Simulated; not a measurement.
All-electron atom: the nickel ion Ni15+ in [Ne] 3s2 3p1 (the NIST ground configuration).

Method: scalar-relativistic Kohn-Sham, RPBE, spin-unpolarised, spherical densities, point nucleus; computed with a radial shooting solver on a logarithmic mesh with Libxc functionals.

Energy parts (eV):
| part | energy |
|---|---|
| total | -38420.866 |
| kinetic | 39009.453 |
| electron-nucleus | -84916.900 |
| Hartree | 8799.192 |
| exchange-correlation | -1312.611 |

Orbitals (lengths in bohr, moments of r in powers of bohr; <r^-3> diverges for s and p1/2; r(max) is where P^2 peaks):
orbital,occ.,eigenvalue (eV),<r^2>,r(max),<r^-3>,<r>
1s,2,-8729.247,0.003932,0.03539,-,0.05407
2s,2,-1478.727,0.06898,0.2035,-,0.2421
2p,6,-1344.993,0.05511,0.1639,637.7,0.2123
3s,2,-518.3079,0.4441,0.5826,-,0.6253
3p,1,-477.0768,0.4392,0.5707,131.4,0.6178
3d,0,-418.1659,0.3752,0.4801,17.84,0.5690
4s,0,-259.3138,1.639,1.206,-,1.208

The highest occupied level is 3p at -477.08 eV. The density falls to 0.001 e/bohr^3 at r = 1.49 bohr. Summed over all electrons, <r^2> = 1.804 bohr^2, which gives a Langevin (diamagnetic) susceptibility term of -1.43 x 10^-6 cm^3/mol. For comparison, the ionisation energy in NIST's Atomic Spectra Database is 495 eV (semi-empirical). In exact Kohn-Sham theory the highest level is minus the ionisation energy, but local and semilocal functionals leave it too shallow, through self-interaction and a potential that decays too fast; potentials with the right tail come closer.

Beside tabulated values, note that spin-unpolarised runs miss the spin-polarisation part of the exchange energy of open shells.

The calculation behind this took 0.07 s of wall time on one thread (processor not recorded).
